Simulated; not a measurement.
## Nudged elastic band run: AlH9O2SSi2

Input file:

```yaml
crystal:
  periodic: [false, false, false]
  atoms:
    - { symbol: Al, position_ang: [0.056471, -0.660657, 0.683184] }
    - { symbol: H, position_ang: [0.217302, -0.816806, 2.238955] }
    - { symbol: O, position_ang: [1.416978, -0.917064, -0.303397] }
    - { symbol: Si, position_ang: [2.621723, -1.254235, -1.340346] }
    - { symbol: H, position_ang: [2.146724, -2.102088, -2.460007] }
    - { symbol: H, position_ang: [3.175274, -1.4e-05, -1.912954] }
    - { symbol: H, position_ang: [3.725624, -1.968951, -0.654577] }
    - { symbol: O, position_ang: [-1.490842, -0.846699, 0.004276] }
    - { symbol: Si, position_ang: [-2.90655, -1.146476, -0.735142] }
    - { symbol: H, position_ang: [-3.542437, -2.371684, -0.192331] }
    - { symbol: H, position_ang: [-3.843093, -0.011764, -0.53157] }
    - { symbol: H, position_ang: [-2.721289, -1.327784, -2.195691] }
    - { symbol: S, position_ang: [0.100612, 2.024597, 0.540137] }
    - { symbol: H, position_ang: [1.176467, 2.292848, 1.286341] }
    - { symbol: H, position_ang: [-0.781563, 2.316076, 1.500521] }
basis:
  gaussian: { orbitals: def2-SVP }
hamiltonian:
  xc: hf
neb:
  order_check: false
  images: 5
  f_tol: 0.03
  max_iterations: 60
  final_atoms:
    - { symbol: Al, position_ang: [-0.0947896, 0.4617145, -0.34921886] }
    - { symbol: H, position_ang: [0.03115663, -0.88586233, 2.67955125] }
    - { symbol: O, position_ang: [1.33682681, -0.32308358, -0.73619609] }
    - { symbol: Si, position_ang: [2.62615677, -1.22257803, -1.19037031] }
    - { symbol: H, position_ang: [2.18346777, -2.41169953, -1.9550934] }
    - { symbol: H, position_ang: [3.53148988, -0.41966267, -2.044015] }
    - { symbol: H, position_ang: [3.37423931, -1.67573484, 0.00474772] }
    - { symbol: O, position_ang: [-1.58132133, -0.27601349, -0.57953894] }
    - { symbol: Si, position_ang: [-2.99092478, -1.06925332, -0.82525602] }
    - { symbol: H, position_ang: [-3.04174241, -2.28766408, 0.01586001] }
    - { symbol: H, position_ang: [-4.1371314, -0.20067923, -0.47429134] }
    - { symbol: H, position_ang: [-3.1127584, -1.46634718, -2.2469071] }
    - { symbol: S, position_ang: [-0.05644184, 2.49873416, 0.42316341] }
    - { symbol: H, position_ang: [1.27264128, 2.63832298, 0.39159826] }
    - { symbol: H, position_ang: [0.01053231, -0.15089436, 2.81336543] }
  initial_path:
    images:
      - { positions_ang: [[0.056471, -0.660657, 0.683184], [0.217302, -0.816806, 2.238955], [1.416978, -0.917064, -0.303397], [2.621723, -1.254235, -1.340346], [2.146724, -2.102088, -2.460007], [3.175274, -1.4e-05, -1.912954], [3.725624, -1.968951, -0.654577], [-1.490842, -0.846699, 0.004276], [-2.90655, -1.146476, -0.735142], [-3.542437, -2.371684, -0.192331], [-3.843093, -0.011764, -0.53157], [-2.721289, -1.327784, -2.195691], [0.100612, 2.024597, 0.540137], [1.176467, 2.292848, 1.286341], [-0.781563, 2.316076, 1.500521]] }
      - { positions_ang: [[0.03764282, -0.44403432, 0.4611995], [0.13891342, -0.57206307, 2.13456915], [1.46122292, -0.60686798, -0.48827439], [2.54521587, -1.28586651, -1.34814767], [1.91934909, -2.16708086, -2.29804022], [3.25161314, -0.32040221, -2.05595099], [3.49743126, -1.97097664, -0.50816806], [-1.50492953, -0.55386593, -0.29254078], [-2.83425249, -1.1598774, -0.78325307], [-3.12891784, -2.32162477, -0.10333058], [-3.88958069, -0.21760924, -0.51878633], [-2.74450414, -1.47508887, -2.20187273], [0.10730067, 2.14410959, 0.66549457], [1.00479379, 2.31879971, 1.59341573], [-0.50989727, 1.8417475, 1.67108488]] }
      - { positions_ang: [[0.01881464, -0.22741163, 0.23921499], [0.06052484, -0.32732015, 2.0301833], [1.50546784, -0.29667197, -0.67315179], [2.46870874, -1.31749803, -1.35594933], [1.69197417, -2.23207372, -2.13607344], [3.32795229, -0.64079043, -2.19894797], [3.26923851, -1.97300228, -0.36175913], [-1.51901706, -0.26103285, -0.58935755], [-2.76195498, -1.17327879, -0.83136415], [-2.71539869, -2.27156554, -0.01433016], [-3.93606839, -0.42345448, -0.50600266], [-2.76771928, -1.62239373, -2.20805447], [0.11398933, 2.26362218, 0.79085214], [0.83312058, 2.34475142, 1.90049046], [-0.23823153, 1.36741901, 1.84164876]] }
      - { positions_ang: [[-1.355e-05, -0.01078895, 0.01723049], [-0.01786375, -0.08257722, 1.92579745], [1.54971276, 0.01352405, -0.85802918], [2.3922016, -1.34912954, -1.363751], [1.46459926, -2.29706657, -1.97410667], [3.40429143, -0.96117864, -2.34194496], [3.04104577, -1.97502793, -0.21535019], [-1.53310459, 0.03180022, -0.88617433], [-2.68965748, -1.18668019, -0.87947522], [-2.30187953, -2.22150632, 0.07467026], [-3.98255608, -0.62929972, -0.49321899], [-2.79093442, -1.7696986, -2.2142362], [0.120678, 2.38313477, 0.91620971], [0.66144737, 2.37070313, 2.20756519], [0.0334342, 0.89309051, 2.01221264]] }
      - { positions_ang: [[-0.03160556, 0.1467122, -0.10491929], [-0.00152362, -0.35033892, 2.17704871], [1.47875078, -0.0986785, -0.81741815], [2.47018666, -1.30694571, -1.30595744], [1.70422209, -2.33527756, -1.96776891], [3.44669091, -0.78067332, -2.24263498], [3.15211029, -1.87526356, -0.14198422], [-1.54917683, -0.07080435, -0.78396253], [-2.79007991, -1.1475379, -0.86140215], [-2.54850049, -2.24355891, 0.05506684], [-4.03408119, -0.48642622, -0.48690977], [-2.89820908, -1.66858146, -2.2251265], [0.06163805, 2.4216679, 0.75186094], [0.86517867, 2.45990974, 1.60224288], [0.02580024, 0.54509555, 2.27926357]] }
      - { positions_ang: [[-0.06319758, 0.30421335, -0.22706908], [0.0148165, -0.61810062, 2.42829998], [1.40778879, -0.21088104, -0.77680712], [2.54817171, -1.26476187, -1.24816388], [1.94384493, -2.37348855, -1.96143116], [3.4890904, -0.60016799, -2.14332499], [3.2631748, -1.7754992, -0.06861825], [-1.56524908, -0.17340892, -0.68175073], [-2.89050234, -1.10839561, -0.84332909], [-2.79512145, -2.26561149, 0.03546343], [-4.08560629, -0.34355273, -0.48060056], [-3.00548374, -1.56746432, -2.2360168], [0.0025981, 2.46020103, 0.58751217], [1.06890998, 2.54911636, 0.99692057], [0.01816627, 0.19710059, 2.5463145]] }
      - { positions_ang: [[-0.0947896, 0.4617145, -0.34921886], [0.03115663, -0.88586233, 2.67955125], [1.33682681, -0.32308358, -0.73619609], [2.62615677, -1.22257803, -1.19037031], [2.18346777, -2.41169953, -1.9550934], [3.53148988, -0.41966267, -2.044015], [3.37423931, -1.67573484, 0.00474772], [-1.58132133, -0.27601349, -0.57953894], [-2.99092478, -1.06925332, -0.82525602], [-3.04174241, -2.28766408, 0.01586001], [-4.1371314, -0.20067923, -0.47429134], [-3.1127584, -1.46634718, -2.2469071], [-0.05644184, 2.49873416, 0.42316341], [1.27264128, 2.63832298, 0.39159826], [0.01053231, -0.15089436, 2.81336543]] }
```

Run as:

```bash
$ dft run input.yaml --threads 4 --pin off --max-ram 5120MiB --backend cpu --events-out ev --progress --plain --runs-dir out
```

Output, in part (warnings, iteration lines, the closing report on the highest movable image, with atoms numbered from 0):

```
NEB end point (image 0): max|allowed force component| = 2.459e-2 eV/Å (the criterion of neb.relax_end_points is 1.000e-2)
NEB end point (image 6): max|allowed force component| = 2.218e-2 eV/Å (the criterion of neb.relax_end_points is 1.000e-2)
NEB iter   1: max|band force component| = 8.870e0 eV/Å  barrier→ = 3.8097 eV  barrier← = 4.1794 eV  Δτ_max = 0.2000 Å  (198 SCF iters)
NEB iter   2: max|band force component| = 3.144e0 eV/Å  barrier→ = 2.3727 eV  barrier← = 2.7424 eV  Δτ_max = 0.2000 Å  (145 SCF iters)
NEB iter   3: max|band force component| = 1.884e0 eV/Å  barrier→ = 1.7828 eV  barrier← = 2.1525 eV  Δτ_max = 0.2000 Å  (142 SCF iters)
NEB iter   4: max|band force component| = 7.947e-1 eV/Å  barrier→ = 1.3425 eV  barrier← = 1.7123 eV  Δτ_max = 0.2000 Å  (140 SCF iters)
NEB iter   5: max|band force component| = 1.101e0 eV/Å  barrier→ = 1.1179 eV  barrier← = 1.4876 eV  Δτ_max = 0.1007 Å  (132 SCF iters)
NEB iter   6: max|band force component| = 2.166e0 eV/Å  barrier→ = 1.0717 eV  barrier← = 1.4414 eV  CI = image 3  Δτ_max = 0.1999 Å  (116 SCF iters)
NEB iter   7: max|band force component| = 9.759e-1 eV/Å  barrier→ = 1.4352 eV  barrier← = 1.8050 eV  CI = image 3  Δτ_max = 0.2000 Å  (123 SCF iters)
NEB iter   8: max|band force component| = 1.270e0 eV/Å  barrier→ = 1.3925 eV  barrier← = 1.7623 eV  CI = image 3  Δτ_max = 0.0999 Å  (126 SCF iters)
NEB iter   9: max|band force component| = 5.346e-1 eV/Å  barrier→ = 1.3779 eV  barrier← = 1.7477 eV  CI = image 3  Δτ_max = 0.1600 Å  (125 SCF iters)
NEB iter  10: max|band force component| = 3.373e-1 eV/Å  barrier→ = 1.3228 eV  barrier← = 1.6925 eV  CI = image 3  Δτ_max = 0.1981 Å  (121 SCF iters)
NEB iter  11: max|band force component| = 2.770e-1 eV/Å  barrier→ = 1.2920 eV  barrier← = 1.6618 eV  CI = image 3  Δτ_max = 0.1967 Å  (129 SCF iters)
NEB iter  12: max|band force component| = 6.411e-1 eV/Å  barrier→ = 1.2786 eV  barrier← = 1.6484 eV  CI = image 3  Δτ_max = 0.1025 Å  (122 SCF iters)
NEB iter  13: max|band force component| = 5.063e-1 eV/Å  barrier→ = 1.2734 eV  barrier← = 1.6432 eV  CI = image 3  Δτ_max = 0.1015 Å  (117 SCF iters)
NEB iter  14: max|band force component| = 5.136e-1 eV/Å  barrier→ = 1.2713 eV  barrier← = 1.6410 eV  CI = image 3  Δτ_max = 0.0992 Å  (120 SCF iters)
NEB iter  15: max|band force component| = 5.240e-1 eV/Å  barrier→ = 1.2703 eV  barrier← = 1.6400 eV  CI = image 3  Δτ_max = 0.0508 Å  (122 SCF iters)
NEB iter  16: max|band force component| = 1.528e-1 eV/Å  barrier→ = 1.2678 eV  barrier← = 1.6375 eV  CI = image 3  Δτ_max = 0.0640 Å  (116 SCF iters)
NEB iter  17: max|band force component| = 3.058e-1 eV/Å  barrier→ = 1.2676 eV  barrier← = 1.6373 eV  CI = image 3  Δτ_max = 0.0318 Å  (118 SCF iters)
NEB iter  18: max|band force component| = 2.854e-1 eV/Å  barrier→ = 1.2667 eV  barrier← = 1.6365 eV  CI = image 3  Δτ_max = 0.0317 Å  (117 SCF iters)
NEB iter  19: max|band force component| = 2.206e-1 eV/Å  barrier→ = 1.2657 eV  barrier← = 1.6354 eV  CI = image 3  Δτ_max = 0.0318 Å  (119 SCF iters)
NEB iter  20: max|band force component| = 9.602e-2 eV/Å  barrier→ = 1.2648 eV  barrier← = 1.6346 eV  CI = image 3  Δτ_max = 0.0357 Å  (119 SCF iters)
NEB iter  21: max|band force component| = 4.523e-2 eV/Å  barrier→ = 1.2642 eV  barrier← = 1.6339 eV  CI = image 3  Δτ_max = 0.0635 Å  (118 SCF iters)
NEB iter  22: max|band force component| = 1.266e-1 eV/Å  barrier→ = 1.2634 eV  barrier← = 1.6331 eV  CI = image 3  Δτ_max = 0.0316 Å  (117 SCF iters)
NEB iter  23: max|band force component| = 1.581e-1 eV/Å  barrier→ = 1.2625 eV  barrier← = 1.6323 eV  CI = image 3  Δτ_max = 0.0159 Å  (119 SCF iters)
NEB iter  24: max|band force component| = 7.226e-2 eV/Å  barrier→ = 1.2621 eV  barrier← = 1.6319 eV  CI = image 3  Δτ_max = 0.0318 Å  (118 SCF iters)
NEB iter  25: max|band force component| = 8.071e-2 eV/Å  barrier→ = 1.2620 eV  barrier← = 1.6317 eV  CI = image 3  Δτ_max = 0.0159 Å  (117 SCF iters)
NEB iter  26: max|band force component| = 3.769e-2 eV/Å  barrier→ = 1.2615 eV  barrier← = 1.6312 eV  CI = image 3  Δτ_max = 0.0318 Å  (117 SCF iters)
NEB iter  27: max|band force component| = 1.305e-1 eV/Å  barrier→ = 1.2611 eV  barrier← = 1.6308 eV  CI = image 3  Δτ_max = 0.0159 Å  (119 SCF iters)
NEB iter  28: max|band force component| = 6.719e-2 eV/Å  barrier→ = 1.2609 eV  barrier← = 1.6306 eV  CI = image 3  Δτ_max = 0.0159 Å  (120 SCF iters)
NEB iter  29: max|band force component| = 3.783e-2 eV/Å  barrier→ = 1.2608 eV  barrier← = 1.6305 eV  CI = image 3  Δτ_max = 0.0159 Å  (123 SCF iters)
NEB iter  30: max|band force component| = 9.325e-2 eV/Å  barrier→ = 1.2607 eV  barrier← = 1.6304 eV  CI = image 3  Δτ_max = 0.0079 Å  (122 SCF iters)
NEB iter  31: max|band force component| = 2.294e-2 eV/Å  barrier→ = 1.2606 eV  barrier← = 1.6303 eV  CI = image 3  Δτ_max = 0.0000 Å  (262 SCF iters)
Total energy: -37332.50063507 eV, -1371.9440934609 hartree
Atom 0 at    -0.068127    -0.151807     0.311930 Å, force    -0.001329     0.005156     0.002893 eV/Å
Atom 1 at     0.040835    -0.271859     2.013531 Å, force     0.000552    -0.001429    -0.002523 eV/Å
Atom 2 at     1.375077    -0.607831    -0.427012 Å, force    -0.004372    -0.009214    -0.007337 eV/Å
Atom 3 at     2.648486    -1.200149    -1.259570 Å, force     0.001295     0.004095     0.003836 eV/Å
Atom 4 at     2.211149    -2.253587    -2.204887 Å, force     0.000641     0.000863    -0.000696 eV/Å
Atom 5 at     3.305164    -0.117157    -2.029076 Å, force     0.000192     0.001071     0.000567 eV/Å
Atom 6 at     3.642743    -1.783979    -0.328838 Å, force     0.000015    -0.000250    -0.000256 eV/Å
Atom 7 at    -1.592800    -0.603985    -0.234885 Å, force     0.005996    -0.015184     0.009229 eV/Å
Atom 8 at    -3.034034    -1.146845    -0.776178 Å, force    -0.002818     0.006472    -0.004469 eV/Å
Atom 9 at    -3.491086    -2.296778     0.039440 Å, force    -0.000634     0.000618    -0.000857 eV/Å
Atom 10 at    -4.052301    -0.074204    -0.691079 Å, force     0.000379     0.000748     0.000163 eV/Å
Atom 11 at    -2.925857    -1.584115    -2.187494 Å, force    -0.000096     0.000702    -0.000050 eV/Å
Atom 12 at    -0.032639     2.159266     0.945335 Å, force    -0.001065     0.000090    -0.001402 eV/Å
Atom 13 at     1.295662     2.299953     0.873300 Å, force    -0.000006    -0.000153     0.000464 eV/Å
Atom 14 at     0.029129     0.842376     1.882883 Å, force     0.001252     0.006415     0.000438 eV/Å
Dipole moment:     0.210042     0.133609     0.169642 e Å
```

The forces met the threshold. Neighbouring images differ by up to 1.4 eV, so the band resolves the path poorly. A vibrational analysis at the climbing image gives one clearly imaginary mode, 1567i cm⁻¹, and a faint second one (13i cm⁻¹) that may be numerical noise or a soft torsion: probably a first-order saddle point. The orbitals stay closed-shell, which can raise the energy where a bond breaks towards radicals; this wasn't checked here.

Final band (atoms are numbered from 1 in the order of the input):

```csv
image,path coordinate (Å),energy (eV),Al1–H2 (Å),S13–H15 (Å),Al1–S13 (Å)
0,0.00,0.00,1.57,1.34,2.69
1,1.01,0.01,1.57,1.34,2.69
2,2.01,0.15,1.58,1.34,2.64
3,3.02,1.26,1.71,1.62,2.40
4,3.89,-0.17,2.21,2.56,2.21
5,4.76,-0.35,2.73,3.16,2.18
6,5.64,-0.37,3.32,3.57,2.18
```

The run took 3.8 min on 4 threads of Arm Neoverse V2, on a shared host, peak memory 0.41 GiB.
